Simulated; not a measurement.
Species: Fr V. Configuration: [Hg] 6p3. All-electron calculation, scalar-relativistic Kohn-Sham, AM05, spin-polarised, spherical densities, finite nucleus; open shells are filled with parallel spins first (spin-orbit coupling, left out, can overturn this in heavy ions); Fermi nuclear charge, rms radius 5.6951 fm. Program: a radial shooting solver on a logarithmic mesh with Libxc functionals.

Unscreened Slater integrals over Kohn-Sham orbitals (hartree). They are taken over the spin-up orbitals. Empty in this configuration: 6d.

| integral | value |
|---|---|
| F0(6p,6p) | 0.44946 |
| F2(6p,6p) | 0.24915 |
| F0(6p,6s) | 0.48413 |
| G1(6p,6s) | 0.30943 |
| F0(6p,5d) | 0.54225 |
| F2(6p,5d) | 0.18743 |
| G1(6p,5d) | 0.062949 |
| G3(6p,5d) | 0.058252 |
| F0(6p,5p) | 0.55672 |
| F2(6p,5p) | 0.15625 |
| G0(6p,5p) | 0.027783 |
| G2(6p,5p) | 0.038214 |
| F0(6p,6d) | 0.37781 |
| F2(6p,6d) | 0.18965 |
| G1(6p,6d) | 0.20526 |
| G3(6p,6d) | 0.13195 |
| F0(6s,6s) | 0.53363 |
| F0(6s,5d) | 0.62484 |
| G2(6s,5d) | 0.11906 |
| F0(6s,5p) | 0.64637 |
| G1(6s,5p) | 0.055934 |
| F0(6s,6d) | 0.39420 |
| G2(6s,6d) | 0.10706 |
| F0(5d,5d) | 0.87416 |
| F2(5d,5d) | 0.46255 |
| F4(5d,5d) | 0.31297 |
| F0(5d,5p) | 0.95199 |
| F2(5d,5p) | 0.49287 |
| G1(5d,5p) | 0.60996 |
| G3(5d,5p) | 0.38293 |
| F0(5d,6d) | 0.42388 |
| F2(5d,6d) | 0.10821 |
| F4(5d,6d) | 0.049590 |
| G0(5d,6d) | 0.022766 |
| G2(5d,6d) | 0.029919 |
| G4(5d,6d) | 0.025461 |
| F0(5p,5p) | 1.0606 |
| F2(5p,5p) | 0.57262 |
| F0(5p,6d) | 0.43266 |
| F2(5p,6d) | 0.091251 |
| G1(5p,6d) | 0.039274 |
| G3(5p,6d) | 0.029593 |
| F0(6d,6d) | 0.33730 |
| F2(6d,6d) | 0.18482 |
| F4(6d,6d) | 0.12658 |

Derived for the open shells (J is the average intra-shell exchange parameter used in DFT+U). 6p: J = F2/5 = 0.04983 hartree.

Run time: the run behind this needed 0.35 s of wall time on one thread (processor not recorded).
